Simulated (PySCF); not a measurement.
## A survey of ¹⁹F NMR shifts

How the numbers were obtained: PBE0/pcSseg-1 with gauge-including orbitals, geometry from GFN2-xTB, in PySCF 2.14.0 with density-fitted response routines (non-relativistic, equivalent nuclei averaged, no solvent, a single conformation).

Shieldings were converted by a linear fit to measured shifts: ¹⁹F (scatter 6.0 ppm rms, 7.0 ppm with the 5 outliers that the fit left out vs CFCl3, solution or neat liquid, with a term for F on sp3 carbon). Occasional misses reach two or three times the rms, and more in compound classes unlike the fitted ones.

(1) Give the ¹⁹F shifts of `N#C/C=C1/C=CC=C1F`.

(2) Match the shifts -136.4, -167.4, -180.2, -236.4 ppm to `N#CC1=C[C@H]2[C@@H]3[C@H]2[C@]13F`, `C#C[Si@H]1[C@H](F)[C@@H]1N=C`, `N#C/C=C1/C=CC=C1F`, `F[C@@H](Cl)[SiH2]CCl`.

## Answers

(1) 
```tsv
compound	environment	δ (ppm)
N#C/C=C1/C=CC=C1F	vinylic fluorine	-136.4
```

(2) -136.4: N#C/C=C1/C=CC=C1F (vinylic fluorine); -167.4: F[C@@H](Cl)[SiH2]CCl (fluorine on an sp3 carbon); -180.2: N#CC1=C[C@H]2[C@@H]3[C@H]2[C@]13F (fluorine on an sp3 carbon); -236.4: C#C[Si@H]1[C@H](F)[C@@H]1N=C (fluorine on an sp3 carbon).

Cost: 5 timed runs behind this (PBE0/pcSseg-1 NMR shielding; inputs of 11 to 14 atoms) needed 19 to 69 s of wall time each (median 39 s), on one thread of various AMD EPYC, Arm Neoverse and Intel Xeon processors. The hosts were shared, so the times are rough.
